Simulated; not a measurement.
Species: Db3+. Configuration: [Rn] 5f14 6d2. All-electron calculation, scalar-relativistic Kohn-Sham, r2SCAN, spin-polarised, spherical densities, finite nucleus; open shells are filled with parallel spins first (spin-orbit coupling, left out, can overturn this in heavy ions); meta-GGA in the generalised Kohn-Sham scheme; Fermi nuclear charge, rms radius 5.96 fm (estimated from 0.836 A^(1/3) + 0.57 fm). Program: a radial shooting solver on a logarithmic mesh with Libxc functionals. Some entries of the table are withheld. Estimate them.

| orbital | occ. | eigenvalue (eV) | <1/r> (bohr^-1) | <r> (bohr) |
|---|---|---|---|---|
| 1s down | 1 | -161822.5 | 159.7 | 0.01105 |
| 1s up | 1 | -161822.5 | 159.7 | 0.01105 |
| 2s up | 1 | -32000.84 | 37.75 | 0.04633 |
| 2s down | 1 | -32000.77 | 37.75 | 0.04633 |
| 2p up | 3 | -25082.97 | 28.73 | 0.04520 |
| 2p down | 3 | -25082.91 | 28.73 | 0.04520 |
| 3s down | 1 | -8449.270 | 13.68 | 0.1202 |
| 3s up | 1 | -8449.266 | 13.68 | 0.1202 |
| 3p down | 3 | -6578.639 | 11.21 | 0.1278 |
| 3p up | 3 | -6578.636 | 11.21 | 0.1278 |
| 3d up | 5 | -5278.477 | 10.19 | 0.1173 |
| 3d down | 5 | -5278.448 | 10.19 | 0.1173 |
| 4s up | 1 | -2345.985 | 5.989 | 0.2571 |
| 4s down | 1 | -2345.951 | 5.989 | 0.2571 |
| 4p up | 3 | -1737.374 | 5.047 | 0.2832 |
| 4p down | 3 | -1737.351 | 5.047 | 0.2832 |
| 4d up | 5 | -1239.453 | 4.535 | 0.2925 |
| 4d down | 5 | -1239.418 | 4.535 | 0.2925 |
| 4f up | 7 | -753.3189 | 4.185 | 0.2806 |
| 4f down | 7 | -753.2849 | 4.185 | 0.2806 |
| 5s up | 1 | -583.9409 | 2.786 | 0.5173 |
| 5s down | 1 | -583.8214 | 2.786 | 0.5173 |
| 5p up | 3 | -387.1592 | 2.337 | 0.5904 |
| 5p down | 3 | -387.0755 | 2.337 | 0.5905 |
| 5d up | 5 | -211.8947 | 1.980 | 0.6751 |
| 5d down | 5 | -211.8408 | 1.979 | 0.6750 |
| 6s up | 1 | -112.7165 | 1.203 | 1.116 |
| 6s down | 1 | -112.2290 | 1.210 | 1.110 |
| 6p up | 3 | -65.3326 | (1) | 1.402 |
| 6p down | 3 | -64.0489 | (2) | 1.387 |
| 5f up | 7 | -51.1832 | 1.467 | 0.8972 |
| 5f down | 7 | -50.9018 | 1.474 | 0.8902 |
| 6d up | 2 | -27.9329 | 0.6174 | (3) |
| 6d down | 0 | -25.6645 | 0.6250 | (4) |

Answer. 
(1) 6p up <1/r> (bohr^-1): 0.9230
(2) 6p down <1/r> (bohr^-1): 0.9350
(3) 6d up <r> (bohr): 2.041
(4) 6d down <r> (bohr): 2.030

The calculation behind this took 0.36 s on one thread (processor not recorded).
